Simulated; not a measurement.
Reactions of CH₆GaNOSi (`O[C]([GaH2])=N[SiH3]`).

Computed with an electronic-structure code on PBE0-D4/def2-TZVP structures; ΔE is electronic, products minus reactants. CBS: MP2 limit from def2 TZ/QZ plus the TZ coupled-cluster correction, frozen cores. This one scheme is used for every species. Double bonds are as drawn, so ΔE can hold a change between cis and trans. DFT in def2-TZVPP. For Ga outer-core shells are correlated without core-valence functions, which leaves a few kJ/mol of doubt a bond. Scalar relativity is left out up to krypton. Each species was taken in one conformer, which may not be the lowest. Close contacts that the SMILES don't draw, and that count in the energies: Ga···O 2.24 Å in `O[SiH2][CH2][GaH2]`; Ga···O 2.21 Å in `OB[NH][GaH2]`.

```csv
reaction,r2SCAN-D4 (kcal/mol),ωB97M-V (kcal/mol),B2PLYP (kcal/mol),CCSD(T)/CBS(def2) (kcal/mol)
`O/[C]([GaH2])=N/[SiH3]` + `O[SiH2]S` → `O[SiH2]S[SiH3]` + `N=[C](O)[GaH2]`,0.8,0.2,0.3,0.2
`O/[C]([GaH2])=N/[SiH3]` + `OB(S)Cl` → `[SiH3]OB(S)Cl` + `N=[C](O)[GaH2]`,-3.2,-4.7,-6.1,-5.1
`O/[C]([GaH2])=N/[SiH3]` + `CB(O)F` → `CB(F)O[SiH3]` + `N=[C](O)[GaH2]`,-3.7,-5.1,-6.4,-5.2
`O/[C]([GaH2])=N/[SiH3]` + `[OH][AlH2]` → `[AlH2][O][GaH2]` + `O/C=N/[SiH3]`,-19.0,-18.8,-22.0,-18.3
`O/[C]([GaH2])=N/[SiH3]` + `BO` → `B[O][GaH2]` + `O/C=N/[SiH3]`,-14.1,-13.9,-17.0,-13.1
`O/[C]([GaH2])=N/[SiH3]` + `C/N=C/O` → `O/C=[N]/[GaH2]` + `C/C(O)=N\[SiH3]`,-20.2,-19.5,-21.2,-19.3
`O/[C]([GaH2])=N/[SiH3]` + `N=CS` → `[SiH3]/N=C\S` + `N=[C](O)[GaH2]`,6.1,6.3,4.6,6.2
`O/[C]([GaH2])=N/[SiH3]` + `C[SiH2]O` → `O[SiH2][CH2][GaH2]` + `O/C=N/[SiH3]`,-5.5,-6.3,-6.0,-5.8
`O/[C]([GaH2])=N/[SiH3]` + `FC1N[SiH2]1` → `FC1([SiH3])N[SiH2]1` + `N=[C](O)[GaH2]`,17.5,16.5,16.6,16.8
`O/[C]([GaH2])=N/[SiH3]` + `NBO` → `OB[NH][GaH2]` + `O/C=N/[SiH3]`,-8.0,-8.5,-9.5,-8.6
```

Largest T1 diagnostic: 0.016, for `O/C=[N]/[GaH2]`.

Wall-clock times of runs on species here (5 to 12 atoms): PBE0-D4/def2-TZVPP single point (24 runs), 0.65 to 6 s each on 2 to 4 threads; PBE0-D4/def2-TZVP vibrational analysis (19 runs), 13 s to 2.4 min each on 2 to 4 threads, plus one NVIDIA H100 GPU for one of the runs. They ran on various AMD EPYC, Arm Neoverse and Intel Xeon processors (where recorded). Some hosts and some GPUs were shared with other jobs. The program was a development build.
